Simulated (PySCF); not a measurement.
# Working out the ionisation energy of Rb

Rb [Kr] 5s1 (2S) → Rb⁺ [Kr] (1S). All numbers are calculated (PySCF 2.14, the spin-free X2C one-electron Hamiltonian (Gaussian nucleus), in aug-cc-pwCVTZ-X2C (10s9p7d3f, 93 functions)). Frozen: [Ar] 3d10. Energies in hartree (1 hartree = 27.21139 eV):

```
            part    Rb (lower)   Rb⁺ (upper)
             UHF  -2979.151197  -2979.011444
CCSD correlation     -0.183942     -0.172157
             (T)     -0.004987     -0.004014
```

Task: What does Hartree-Fock give?

Result: (-2979.011444) − (-2979.151197) = 0.139753 hartree = 3.803 eV.

Task: What do CCSD and CCSD(T) give?

Result: The CCSD correlation energies differ by 0.011785 hartree = 0.321 eV and the triples by 0.000973 hartree = 0.026 eV, so CCSD gives 4.124 eV and CCSD(T) 4.150 eV.

Measured between the centres of the two terms (NIST): 4.177 eV, so CCSD(T) (valence and next inner shell) is off by -0.027 eV.

What remains against the reference includes basis incompleteness, the frozen core and higher excitations.

Of two of the runs behind this (PySCF), the shorter took 6.2 s of wall time and the longer 35 s, on one thread of Arm Neoverse N1. The hosts were shared, so the times are rough. Work shared with other runs, such as the integrals, isn't counted.
